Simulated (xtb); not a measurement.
iron atom (Fe), quintet (GFN-xTB shapes and energies of metal compounds can be far from the true ones). Base run: GFN1-xTB (xtb).

Geometry (Å):
```xyz
1

Fe     0.0000     0.0000     0.0000
```
Charge 0, spin multiplicity 5.
All else is at xtb's defaults.
Base energy -2.74074 Eh.

The base run was repeated with changes; each row names its change, and settings that it needs were set with it.

```json
[
 {"change": "base", "ΔE vs base (kcal/mol)": "0.000", "SCF cycles": "52"},
 {"change": "charge = 1; multiplicity = 2", "ΔE vs base (kcal/mol)": "416.6", "SCF cycles": "55"},
 {"change": "charge = 2; multiplicity = 5", "ΔE vs base (kcal/mol)": "1588.7", "SCF cycles": "54"},
 {"change": "charge = 0; multiplicity = 3", "ΔE vs base (kcal/mol)": "-67.0", "SCF cycles": "55"},
 {"change": "charge = -1; multiplicity = 2", "ΔE vs base (kcal/mol)": "70.5", "SCF cycles": "25"},
 {"change": "charge = 0; multiplicity = 7", "ΔE vs base (kcal/mol)": "122.1", "SCF cycles": "52"},
 {"change": "charge = 1; multiplicity = 4", "ΔE vs base (kcal/mol)": "418.1", "SCF cycles": "55"}
]
```

All states are at the same geometry, so the differences are vertical. In GFN-xTB differences between charges lack an empirical shift and aren't ionisation energies, and spin states lack spin polarisation.
